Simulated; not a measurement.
Isolated molecules relaxed with PBE0-D4/def2-TZVP; ΔE leaves out vibrations. CCSD(T)/CBS is the MP2 limit (def2-TZVPP, def2-QZVPP) plus CCSD(T) − MP2 in def2-TZVPP, frozen cores. This one scheme is used for every species. Elements past krypton have def2 core potentials. For In outer-core shells are correlated without core-valence functions, which leaves a few kJ/mol of doubt a bond. One conformer a species, not always the lowest.

Reaction (ligand exchange at the In–C bond): `C=[CH][InH][F]` + `N#CO` → `N#C[O][InH][F]` + ethylene

```tsv
species	CCSD(T)/CBS(def2) energy (Eh)
`C=[CH][InH][F]`	-368.10800
`N#CO`	-168.48100
`N#C[O][InH][F]`	-458.13560
`C=C`	-78.48111
```

(1) Work out ΔE.

Largest T1 diagnostic among the species: 0.017.

Answers

(1) ΔE = (-458.13560) + (-78.48111) − (-368.10800) − (-168.48100) = -0.02771 Eh = -17.4 kcal/mol.

In def2-TZVPP, CCSD(T) changes the Hartree–Fock value by +5.0 kcal/mol (the triples alone add +0.3 kcal/mol) and MP2 changes it by +5.5 kcal/mol. Leaving LDA and LC-ωPBE aside and taking each functional with its dispersion term where it has one, the values, not all of them listed here, spread over 3.3 kcal/mol, from B97M-V to PBE0-D4. LDA lies +2.7 kcal/mol from PBE without D4.

Wall times of runs on species here (4 to 8 atoms): LC-wPBE/def2-TZVPP single point (4 runs), 0.65 to 3.9 s each; B97M-V/def2-TZVPP single point (4 runs), 1.6 to 14 s each; MP2/def2-QZVPP single point, 18 s; PBE0-D4/def2-TZVP vibrational analysis (4 runs), 12 s to 4.8 min each. They ran on 2 threads of AMD EPYC 7R13 or Arm Neoverse V1 (where recorded). Some hosts were shared, and the program was a development build.
